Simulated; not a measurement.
H2ClGeN, SMILES `[NH2][Ge][Cl]` (charge 0, multiplicity 3).

Cartesian coordinates (Å):
SMILES: [NH2][Ge][Cl]
```xyz
5

N     -0.7683     0.0400    -0.2218
Ge     0.8062    -0.1458     0.8058
Cl     2.6482     0.0694    -0.3805
H     -1.3432     0.8327     0.0458
H     -1.3429    -0.7963    -0.2493
```
Charge 0, spin multiplicity 3 (the triplet; the ground state of this germylene is a singlet).

Question: Give the CASSCF energy and the corrected energy for frozen-core SC-NEVPT2@CASSCF(2e,2o)/cc-pVTZ // B3LYP-D3(BJ)/def2-TZVP.

Answer: 
| Item | Result |
|---|---|
| CASSCF energy | -2590.5496 Ha |
| corrected energy | -2591.1028 Ha |
